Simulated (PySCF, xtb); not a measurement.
CH6MoN2OS, SMILES C[O][Mo](=[NH])(=[NH])[SH], multiplicity 1.

GFN2-xTB in xtb at its own geometry gives an orbital gap of 2.87 eV and a dipole moment of 4.55 D.

The structure is a stationary point at PBE0-D3(BJ)/def2-SVP. The multiplicity is an assumed one; other spin states were not compared. The def2 effective core potentials stand for the cores of Mo; spin–orbit coupling is left out. Other conformers were not sampled.

Q: What does PBE/def2-TZVP (PySCF) give? (The exact figures need the calculation; the answer reports its results.)

A: gap 3.62 eV (levels -5.96 and -2.33 eV), dipole 2.81 D.
